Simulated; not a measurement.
Born–Oppenheimer molecular dynamics of C3H9BO3 (16 atoms, charge 0, multiplicity 1). It goes on from the last frame of an earlier run, with new velocities.

Theory: RKS PBE-D4/6-31G.

```json
{"ensemble": "NVT, Nosé–Hoover chain", "time step": "0.5 fs", "steps asked": "100", "set temperature": "500 K", "thermostat": "time constant 100 fs, chain length 1", "seed": "288250"}
```

First frame:

```xyz
16
Properties=species:S:1:pos:R:3
C 1.010 -1.086 1.941
B 1.649 -0.276 0.774
C 0.885 0.367 -0.389
O -0.510 -0.277 -0.324
C -1.340 0.246 -1.305
O -1.274 1.696 -1.105
O -2.613 -0.218 -1.222
H 0.882 -0.507 2.858
H 1.748 -1.951 2.164
H -0.009 -1.508 1.689
H 2.805 0.085 0.710
H 0.786 1.495 -0.297
H 1.450 0.121 -1.363
H -0.900 -0.018 -2.375
H -2.028 2.029 -1.608
H -2.957 0.021 -0.256
```

How far do the bonds stretch over the last three quarters of this one trajectory? (Pairs bonded in most of those frames.)


| bond | mean (Å) | spread (Å) | shortest | longest |
| --- | --- | --- | --- | --- |
| C1–B2 | 1.567 | 0.019 | 1.54 | 1.60 |
| C1–H8 | 1.123 | 0.034 | 1.07 | 1.17 |
| C1–H9 | 1.115 | 0.088 | 0.99 | 1.25 |
| C1–H10 | 1.104 | 0.027 | 1.06 | 1.15 |
| B2–C3 | 1.572 | 0.027 | 1.53 | 1.65 |
| B2–H11 | 1.222 | 0.030 | 1.17 | 1.26 |
| C3–O4 | 1.498 | 0.061 | 1.39 | 1.58 |
| C3–H12 | 1.112 | 0.026 | 1.07 | 1.16 |
| C3–H13 | 1.121 | 0.035 | 1.07 | 1.17 |
| O4–C5 | 1.442 | 0.040 | 1.39 | 1.50 |
| C5–O6 | 1.447 | 0.032 | 1.40 | 1.50 |
| C5–O7 | 1.438 | 0.032 | 1.40 | 1.49 |
| C5–H14 | 1.123 | 0.049 | 1.05 | 1.19 |
| O6–H15 | 0.992 | 0.037 | 0.94 | 1.04 |
| O7–H16 | 1.000 | 0.041 | 0.93 | 1.06 |

Mean temperature of the second half: 439 K. The conserved energy stayed within 0.27 meV per atom of its start (net change -0.08 meV per atom), so the integration is sound. The mean temperature of the second half is 12 % below the set value. A run of 0.05 ps of so small a system gives no equilibrium averages. Limits of this set-up: no polarisation functions.

The run took 5.4 min on 1 thread of Arm Neoverse V2, with other jobs on the host, peak memory 0.14 GiB.
